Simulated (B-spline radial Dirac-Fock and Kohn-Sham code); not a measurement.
## Auger decay of the 4f5/2 hole in Bh⁶⁺

System: the Bh⁶⁺ ion in the configuration [Rn] 5f14 6d1 (predicted ground configuration).

The computed values come from a B-spline atomic structure program: one-electron (LDA, Dirac) transition rates at Dirac-Fock energies. Kinetic energies are configuration averages from the vacuum level; the two-hole energies are estimated from single-hole states.

| transition | kinetic energy (eV) | width (meV) | share (%) |
| --- | --- | --- | --- |
| N6-O1O6 | 51.44 | 98.4 | 8.1 |
| N6-O1O7 | 55.71 | 25.6 | 2.1 |
| N6-O3O4 | 107.7 | 38.3 | 3.2 |
| N6-O3O5 | 132.1 | 24.1 | 2.0 |
| N6-O2O6 | 152.6 | 90.2 | 7.5 |
| N6-O2O7 | 156.0 | 18.2 | 1.5 |
| N6-O4O5 | 278.1 | 11.7 | 1.0 |
| N6-O3O6 | 304.2 | 133 | 11.0 |
| N6-O4O6 | 454.0 | 120 | 9.9 |
| N6-O4O7 | 456.2 | 9.86 | 0.8 |
| N6-O5O6 | 474.7 | 182 | 15.1 |
| N6-O6P1 | 587.4 | 17.7 | 1.5 |
| N6-O6P2 | 624.9 | 17.3 | 1.4 |
| N6-O6O6 | 648.7 | 126 | 10.4 |
| N6-O6O7 | 652.3 | 207 | 17.1 |
| N6-O6P3 | 657.3 | 23.5 | 1.9 |

The listed channels hold 95 % of the non-radiative rate. Summed by principal shells, of 1.21 eV in all: NOO 91.4 %, NOP 8.5 %.
